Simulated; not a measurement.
NbS(OEt)3 (C₆H₁₅NbO₃S). The state is a singlet with charge 0. Geometry PBE-D4/def2-SVP.

```xyz
26

Nb   -0.0165   -0.2501    0.1031
S     0.0604    1.8183   -0.5986
O    -1.5336   -0.4670    1.2067
C    -2.6491    0.1247    1.8494
C    -3.5221    0.9055    0.8776
H    -3.2293   -0.6938    2.3326
H    -2.2823    0.7900    2.6647
H    -4.3796    1.3634    1.4116
H    -2.9379    1.7136    0.3918
H    -3.9224    0.2397    0.0857
O     1.5517   -0.6299    1.0834
C     2.8302   -0.2246    1.5390
C     2.8023    1.1577    2.1748
H     3.1830   -0.9887    2.2685
H     3.5386   -0.2442    0.6787
H     3.8199    1.4503    2.5051
H     2.4359    1.9138    1.4503
H     2.1329    1.1716    3.0595
O    -0.1380   -1.3989   -1.3909
C    -0.2623   -1.5415   -2.7950
C     0.7932   -0.7437   -3.5470
H    -0.1795   -2.6270   -3.0294
H    -1.2847   -1.2190   -3.0990
H     0.6623   -0.8671   -4.6415
H     0.7140    0.3354   -3.3025
H     1.8130   -1.0883   -3.2788
```

In the def2 sets Nb takes a core potential, while STO-3G treats all electrons; there is no spin–orbit coupling. Single mean-field runs in def2-TZVP are fitted with def2-universal-jkfit.

Question: Estimate the orbital energies around the gap (eV) with HF/STO-3G, PBE-D4/def2-SVP, PBE-D4/def2-TZVP, r2SCAN-D4/def2-TZVP, ωB97X-V/def2-TZVP.

Answer: 
| orbital | HF/STO-3G | PBE-D4/def2-SVP | PBE-D4/def2-TZVP | r2SCAN-D4/def2-TZVP | ωB97X-V/def2-TZVP |
| --- | --- | --- | --- | --- | --- |
| HOMO−13 | -13.12 | -9.14 | -9.20 | -9.57 | -13.28 |
| HOMO−12 | -13.10 | -9.13 | -9.19 | -9.55 | -13.23 |
| HOMO−11 | -12.90 | -8.94 | -9.02 | -9.39 | -13.15 |
| HOMO−10 | -12.90 | -8.93 | -9.00 | -9.38 | -13.14 |
| HOMO−9 | -12.75 | -8.90 | -8.98 | -9.35 | -13.11 |
| HOMO−8 | -10.28 | -7.79 | -7.85 | -8.16 | -11.91 |
| HOMO−7 | -10.27 | -7.78 | -7.84 | -8.15 | -11.89 |
| HOMO−6 | -10.05 | -7.67 | -7.73 | -8.07 | -11.75 |
| HOMO−5 | -8.78 | -6.73 | -6.81 | -7.13 | -10.78 |
| HOMO−4 | -8.78 | -6.72 | -6.80 | -7.12 | -10.77 |
| HOMO−3 | -8.31 | -6.56 | -6.63 | -6.96 | -10.54 |
| HOMO−2 | -7.23 | -6.52 | -6.59 | -6.90 | -10.26 |
| HOMO−1 | -5.83 | -5.92 | -5.99 | -6.26 | -9.38 |
| HOMO | -5.83 | -5.92 | -5.99 | -6.25 | -9.37 |
| LUMO | 6.39 | -1.86 | -2.02 | -1.94 | 0.78 |
| LUMO+1 | 6.40 | -1.86 | -2.01 | -1.93 | 0.78 |
| LUMO+2 | 7.88 | -0.79 | -0.93 | -0.79 | 1.80 |
| LUMO+3 | 7.90 | -0.77 | -0.92 | -0.77 | 1.89 |
| LUMO+4 | 7.93 | -0.61 | -0.77 | -0.65 | 1.90 |
| LUMO+5 | 11.27 | -0.07 | -0.27 | 0.28 | 1.94 |

Time and hardware: 5 timed runs behind this (inputs of 26 atoms) needed 5.5 to 12 s of wall time each (median 10 s), on one NVIDIA H100 GPU, with 2 threads of AMD EPYC 7R13. For example: PBE-D4/def2-TZVP single point, 7.5 s; PBE-D4/def2-SVP single point, 10 s; wB97X-V/def2-TZVP single point, 10 s; r2SCAN-D4/def2-TZVP single point, 12 s. Launch command: `dft run in.yaml --threads 2 --pin off --events-out ev --progress --plain --max-ram 32768MiB --backend cuda --devices 0, --max-vram 18GiB`. Each time covers all that its run computed. The hosts and some GPUs were shared with other jobs. The program was a development build.
